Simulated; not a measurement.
Consider the formal loss of a carbene: `F[SiH2]C[SiH3]` → `[CH2]` (triplet) + `F[SiH2][SiH3]`.

Program: an electronic-structure code. Geometries: PBE0-D4/def2-TZVP. ΔE: electronic, gas phase. CCSD(T)/CBS adds triple-zeta CCSD(T) − MP2 to the extrapolated MP2 energy (def2 sets, frozen cores). This one scheme is used for every species. Triplets are unrestricted, without spin–orbit coupling. One conformer a species, not always the lowest.

`F[SiH2]C[SiH3]`:

```xyz
11

F     0.009   -1.476   -1.799
Si    0.872   -1.244   -0.467
C     0.584    0.478    0.156
Si   -1.215    0.954    0.397
H     0.428   -2.246    0.534
H     2.294   -1.476   -0.823
H     1.097    0.566    1.122
H     1.056    1.196   -0.523
H    -1.912    1.033   -0.912
H    -1.898   -0.061    1.244
H    -1.315    2.276    1.072
```

`[CH2]` (triplet):

Cartesian coordinates in Å:
```
C 0.177 -0.182 0.110
H 0.335 -0.037 -0.948
H -0.511 0.218 0.838
```

`F[SiH2][SiH3]`:

Z-matrix (Å, degrees):
```
Si
Si 1 2.343
F 1 1.607 2 109.8
H 1 1.486 2 111.3 3 -119.2
H 1 1.486 2 111.3 3 119.2
H 2 1.489 1 108.2 3 179.8
H 2 1.487 1 110.7 3 60.5
H 2 1.487 1 110.7 3 -60.8
```

| species | CCSD(T)/CBS(def2) energy (Eh) |
| --- | --- |
| `F[SiH2]C[SiH3]` | -720.28443 |
| `[CH2]` (triplet) | -39.09499 |
| `F[SiH2][SiH3]` | -681.00067 |

(1) Work out ΔE.

Largest T1 diagnostic among the species: 0.012.

Answers

(1) ΔE = (-39.09499) + (-681.00067) − (-720.28443) = 0.18877 Eh = +495.6 kJ/mol.

In def2-TZVPP, CCSD(T) changes the Hartree–Fock value by +135.4 kJ/mol (the triples alone add +11.0 kJ/mol) and MP2 changes it by +156.9 kJ/mol. The D4 term adds +12.4 kJ/mol with B3LYP and +6.6 kJ/mol with PBE0; it sums over pairs of atoms, weighted by their polarisabilities, and B3LYP, whose exchange is more repulsive, gets the larger term.

B3LYP here is the variant with VWN-RPA as its local correlation; programs differ in this.

Wall-clock times of runs on species here (3 to 11 atoms): PBE0-D4/def2-TZVPP single point (3 runs), 0.5 to 2.2 s each on 2 to 4 threads; PBE0-D4/def2-TZVP relaxation (3 runs), 2.4 to 26 s each on 2 to 4 threads; CCSD(T)/def2-TZVPP single point (3 runs), 1 to 80 s each on 2 to 4 threads; PBE0-D4/def2-TZVP vibrational analysis (2 runs), 1.9 to 40 s each on 2 threads. They ran on AMD EPYC 7R13 or Arm Neoverse V2 (where recorded). Some hosts were shared with other jobs. The program was a development build.
